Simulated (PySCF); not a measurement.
**What settings do to a single point of Bi(CH3)(OH)2**

The sound run of Bi(CH3)(OH)2 (singlet) uses PySCF 2.14.0, RKS PBE, Bi def2-SVP with ECP60, C def2-SVP, H def2-SVP, O def2-SVP; non-relativistic Hamiltonian with scalar-relativistic core potentials where named; density fitting; no spin-orbit coupling, grid (50, 194), threshold 1e-8 Eh and 55 cycles, at the relaxed geometry:

```xyz
9

Bi   -0.0318   -0.1194    0.2191
C     1.9790   -0.0550   -0.8268
H     1.9338   -0.8427   -1.6027
H     2.0448    0.9491   -1.2878
H     2.8174   -0.2306   -0.1258
O    -0.5561    1.7010   -0.7695
H    -1.4598    1.9464   -0.4877
O    -0.6968   -1.5499   -1.2236
H    -1.6139   -1.8024   -0.9961
```

There Bi1 has a Mulliken charge of 0.69 e and the dipole about the centre of mass is 3.31 D. Each run below changes one thing and starts from free metal ions and neutral atoms unless it says otherwise; with 55 cycles, smearing, a level shift and second-order steps follow where DIIS fails, and their cycles count. Energy shifts count from the sound run.

```
                                                       change    outcome  cycles  energy shift (eV)  largest force component (eV/Å)  charge on Bi1 (e)  dipole about the centre of mass (D)
                                       all coordinates × 0.94  converged      10               0.89                            4.05               0.64                                 2.81
                       H9 put 0.8 Å from Bi1, limit 74 cycles  converged      10              39.89                          106.15               1.29                                 4.12
start from a density of up to 30 smeared cycles (not counted)  converged       9             0.0000                            0.02               0.69                                 3.31
```

How does the run with this change end: grid (15, 26)?

outcome converged, cycles 10, energy shift (eV) 5.11, largest force component (eV/Å) 1.11, charge on Bi1 (e) 0.72, dipole about the centre of mass (D) 3.36.

Unsound on purpose, so not properties of the compound: grid (15, 26); H9 put 0.8 Å from Bi1, limit 74 cycles.

Forces carry noise of the integration grid, about 0.01 to 0.03 eV/Å.

Time and hardware: 6 timed runs behind this (inputs of 9 atoms) took 2.4 to 71 s of wall time each (median 3.8 s), on 2 threads of Arm Neoverse V1. The hosts were shared with other jobs.
